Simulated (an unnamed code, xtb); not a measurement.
Ligand exchange: BH(CH3)2 + C2H8N2 → B(CH3)2(NH2) + C2H7N

Gas-phase species: BH(CH3)2, singlet; C2H8N2 (ethylhydrazine) `CCNN`, singlet; B(CH3)2(NH2), singlet; C2H7N (ethanamine) `CCN`, singlet. The partners trade H for NH2: B–H and N–NH2 bonds give way to B–NH2 and N–H.

Shapes, held fixed at every level: PBE0-D4/def2-TZVP. Flexible molecules stand in one conformer, not always the lowest. Programs: unnamed code, xtb 6.7.1, xtb 6.7.1 later snapshot. Electronic energies: no zero-point or thermal term.

| level | kind | ΔE (kJ/mol) | less CCSD(T)/CBS estimate |
| --- | --- | --- | --- |
| GFN2-xTB | semi-empirical | -184.0 | +112.9 |
| HF/def2-TZVPP | Hartree–Fock | -290.5 | +6.4 |
| PBE-D4/def2-TZVPP | GGA | -286.0 | +10.9 |
| r2SCAN-D4/def2-TZVPP | meta-GGA | -294.1 | +2.8 |
| PBE0-D4/def2-TZVPP | global hybrid | -289.8 | +7.1 |
| wB97X-V/def2-TZVPP | range-separated hybrid | -284.7 | +12.2 |
| B2PLYP/def2-TZVPP | double hybrid | -295.8 | +1.1 |
| CCSD/def2-TZVPP | coupled cluster or CI | -295.9 | +1.0 |
| CCSD(T)/CBS estimate | coupled cluster or CI | -296.9 | 0.0 |

The highest level, CCSD(T)/CBS estimate, gives ΔE = -296.9 kJ/mol; the levels span -296.9 to -184.0. GFN2-xTB strays far from the other rows. The column of differences is taken from that level and isn't an error. No measured value is set beside it here. The CBS estimate extrapolates MP2 from def2-TZVPP and def2-QZVPP and adds CCSD(T) − MP2 in the triple-zeta set, cores frozen.

Time and hardware: 50 timed runs behind this, on 1 to 4 threads of various AMD EPYC, Arm Neoverse and Intel Xeon processors (where recorded). Among them: PBE0-D4/def2-TZVP vibrational analysis in the unnamed code (3 runs, 10 to 12 atoms), 47 s to 3.2 min each on 2 threads. Each time covers all that its run computed. Some hosts were shared, and the unnamed code was a development build.
